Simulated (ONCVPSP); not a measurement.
**Scattering properties, ONCV potential for Li (Z = 3)**

- Element: lithium
- Generator: ONCVPSP 4.0.1
- Type: optimised norm-conserving Vanderbilt (ONCV)
- Functional: PBE
- Relativity: scalar-relativistic
- Frozen core: [He]
- Valence charge: 1
- Reference configuration: 2s0.75 2p0.25
- Partial waves: 2s: rc 2.30 bohr, ncon 3, nbas 6, qcut 3.3 1/bohr, 2 projectors, debl 1 Ha; 2p: rc 4.00 bohr, ncon 4, nbas 9, qcut 2.1 1/bohr, 2 projectors, debl 1.2 Ha
- Local potential: polynomial inside 1.75 bohr (lpopt 5, dvloc0 3 Ha)
- Core correction: polynomial model core, fcfact 0.6

The phase is arctan(r·R′/R) of the radial function R(r), unwrapped; energies in Ha, scanned from -2 to 5 Ha. A pole is an energy at which the radial function vanishes at the test radius. The pseudo phase is shifted by a multiple of π to meet the all-electron one at the reference energy, and phase errors are pseudo minus all-electron; the curves can meet again beyond the range given. Levels narrower than the energy grid can be missing from the lists of poles.

| channel | radius (bohr) | reference energy (Ha) | poles, all-electron | poles, pseudo | unbroken range about the reference energy with phases within 0.05 rad | phase error 1 Ha above the reference energy (rad) |
| --- | --- | --- | --- | --- | --- | --- |
| s | 2.33 | -0.11 | -1.91, 1.20 | 1.20, 4.30 | -1.8 to 2.1 | +0.000 |
| p | 4.07 | -0.05 | 0.18, 1.16, 2.79 | 0.18, 1.16, 3.54 | below 0.4 | +0.003 |

Phases in the s channel:

```
E (Ha)  all-electron  pseudo
 -1.98         1.163  -1.866
 -1.62        -1.895  -1.912
 -1.26        -1.978  -1.985
 -0.90        -2.113  -2.117
 -0.54        -2.416  -2.418
 -0.18        -3.243  -3.243
  0.18        -4.132  -4.132
  0.54        -4.471  -4.471
  0.90        -4.626  -4.626
  1.26        -4.728  -4.728
  1.62        -4.819  -4.823
  1.98        -4.934  -4.958
  2.34        -5.161  -5.321
  2.70        -5.961  -6.889
  3.06        -7.198  -7.540
  3.42        -7.540  -7.703
  3.78        -7.668  -7.782
  4.14        -7.737  -7.835
  4.50        -7.782  -7.878
  4.86        -7.818  -7.920
```

The ONCVPSP run behind this took 3.3 s (wall time) on one thread (processor not recorded).
